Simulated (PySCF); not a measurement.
## How methods differ on the ionisation energy of Po

Po [Xe] 4f14 5d10 6s2 6p4 (3P) → Po⁺ [Xe] 4f14 5d10 6s2 6p3 (4S), as a difference of total energies. All numbers are calculated (PySCF 2.14, scalar relativity by spin-free X2C-1e, in x2c-QZVPPall). Correlated levels: valence: [Xe] 4f14 5d10 frozen; valence and next inner shell: [Kr] 4d10 4f14 frozen. The calculations carry no spin-orbit coupling.

Task: Order these methods by the ionisation energy they give, lowest first.
A. SCS-MP2 (valence)
B. SCS-MP2 (valence and next inner shell)
C. UHF
D. PBE

Result: C (7.278 eV), A (8.066 eV), B (8.150 eV), D (8.320 eV).

Spin-orbit coupling is strong in these open shells (close to jj coupling). The scalar numbers leave it out and a first-order estimate fails, so it can dominate the gap to the real levels.

For comparison: 8.418 eV (measured; NIST Atomic Spectra Database, ionization energies).
